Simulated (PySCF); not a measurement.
# Identify the compound

Molecular formula: C4H10OSi. Simulated spectra:

1H NMR (400 MHz, computed): δ 3.98 (t, 3H), 2.44 (q, 2H), 2.24 (q, 2H), 1.06 (t, 3H).

13C{1H} NMR (computed): δ 213.6 (C), 39.0 (CH2), 31.1 (CH2), 10.0 (CH3).

[PySCF 2.14: geometry: GFN2-xTB; GIAO PBE0/pcSseg-1 shieldings; non-relativistic Hamiltonian; averaged over atoms made equivalent by symmetry, fast rotation or ring inversion; single conformer; gas phase]

δ = σ(ref) − σ, references computed at the same level: 1H (σ = 31.72 ppm) and 13C (σ = 186.93 ppm) against TMS.

Which candidate is it?
A. C=CC[SiH2]OC
B. CCC(=O)C[SiH3]
C. CO[C@H]1CC[SiH2]1
D. C1C[SiH2]CCO1

## Answers

B. 

The formula gives 1 degree of unsaturation (no ring in the answer). 4 carbon signals for 4 carbons: no two carbons are equivalent. Carbon types of the structure: 1 × C, 2 × CH2, 1 × CH3, leaving 3 H on heteroatoms. δC 213.6: ketone carbonyl carbon; the double bond to the heteroatom, with no lone-pair donor beside it, deshields it most. δC 39.0: sp3 CH2 α to a carbonyl; α to the electron-withdrawing carbonyl group. δC 31.1: sp3 CH2 bonded to Si, α to a carbonyl; the adjacent C=O deshields it moderately. δH 2.44: hydrogen on an sp3 CH2 α to a carbonyl; α to C=O. δH 2.24: hydrogen on an sp3 CH2 bonded to Si, α to a carbonyl; α to C=O.

The others: C1C[SiH2]CCO1 would give 2 carbon signals, not 4; CO[C@H]1CC[SiH2]1 would give 8 signals for carbon-bound and other non-exchanging H, not 4; C=CC[SiH2]OC would give 6 signals for carbon-bound and other non-exchanging H, not 4.

Shifts are as computed. Against solution values, carbons near 30 ppm lie about +3 ppm off and those near 130 ppm about +5 ppm. Of 1211 compounds with measured shifts, 218 miss one by over three times the rms of a fit or turn the order of signals round; such compounds aren't used in these exercises. Multiplicities follow the n + 1 count of equivalent neighbours, as no J values were calculated; m marks all less simple cases, F and P coupling included.

Timing: 4 timed runs behind this (PBE0/pcSseg-1 NMR shielding; inputs of 16 atoms) took 9 to 23 s of wall time each, on one thread of various AMD EPYC, Arm Neoverse and Intel Xeon processors (where recorded). Some hosts were shared, so the times are rough.
